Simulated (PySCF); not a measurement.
CuI (SMILES [Cu][I]), singlet, at a GFN2-xTB geometry (such geometries of metal compounds can be far from the true shape) (core potentials on I); PySCF with HF/def2-SVP.

This input is right and runs as meant.

PySCF was given this input:
```python
from pyscf import gto, scf

mol = gto.M(
    atom='''
Cu   -0.00000000   -0.00000000   -1.55408011
I     0.00000000    0.00000000    0.85034572
''',
    basis='def2-svp',
    ecp={'I': 'def2-svp'},
    verbose=4,
)

mf = scf.RHF(mol)
mf.kernel()
```

It converges to -1935.41714 Eh.

Edit:
```diff
     ecp={'I': 'def2-svp'},
+    unit='Bohr',
 )
```

Question: Predict the outcome of the edited job.

Answer: unit='Bohr' was typed over coordinates in ångström. The run ends without an error, but with the wrong result: -1933.40952 Eh against -1935.41714 Eh for the correct input (2.01 Eh). Signs: nuclear repulsion 301.53 Eh in place of 159.56 Eh.

Edit:
```diff
 mf = scf.RHF(mol)
+mf.max_cycle = 4
 mf.kernel()
```

Question: What does the program do after this edit?

Answer: max_cycle is too small for the SCF. The run doesn't converge: `SCF not converged.`.

Edit:
```diff
     basis='def2-svp',
-    ecp={'I': 'def2-svp'},
 )
```

Question: What happens when this is run?

Answer: The core potential that belongs to the basis was left out. The run ends without an error, but with the wrong result: -3634.53876 Eh against -1935.41714 Eh for the correct input (-1699.12 Eh). Signs: nuclear repulsion 338.27 Eh in place of 159.56 Eh; electrons (alpha, beta) 41, 41 in place of 27, 27.

Edit:
```diff
     atom='''
-Cu   -0.00000000   -0.00000000   -1.55408011
+Cux   -0.00000000   -0.00000000   -1.55408011
```

Question: Predict the outcome of the edited job.

Answer: The element symbol of atom 1 was typed as Cux. The program stops before any SCF cycle: `RuntimeError: Unsupported atom symbol CUX`.
